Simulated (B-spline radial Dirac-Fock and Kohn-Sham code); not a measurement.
## X-ray form factors of meitnerium in several charge states

Level of theory: Dirac-Fock orbitals of the configuration average with a finite nucleus; a radial finite-basis atomic code.

Configurations: Mt [Rn] 5f14 6d7 7s2; Mt⁴⁺ [Rn] 5f14 6d5; Mt⁸⁺ [Rn] 5f14 6d1; Mt⁹⁺ [Rn] 5f14; Mt³²⁺ [Xe] 4f14 5d9. The first column is f₀ of Mt, the others are differences from it.

```tsv
s (Å⁻¹)	Mt	Δ Mt⁴⁺	Δ Mt⁸⁺	Δ Mt⁹⁺	Δ Mt³²⁺
0	109.000	-4.000	-8.000	-9.000	-32.000
0.1	103.734	-2.116	-5.135	-5.938	-27.347
0.2	93.422	-0.052	-1.188	-1.568	-18.816
0.3	83.394	+0.299	+0.403	+0.373	-11.587
0.4	74.602	+0.098	+0.506	+0.615	-6.383
0.5	67.025	-0.031	+0.217	+0.309	-2.913
0.7	55.106	-0.022	-0.102	-0.121	+0.286
0.9	46.578	+0.010	-0.064	-0.093	+0.754
1.1	40.361	+0.004	+0.002	-0.001	+0.350
1.4	33.573	-0.005	+0.017	+0.025	-0.223
```

Values without a named source are computed, but for edge energies of neutral atoms, which are taken from tables.
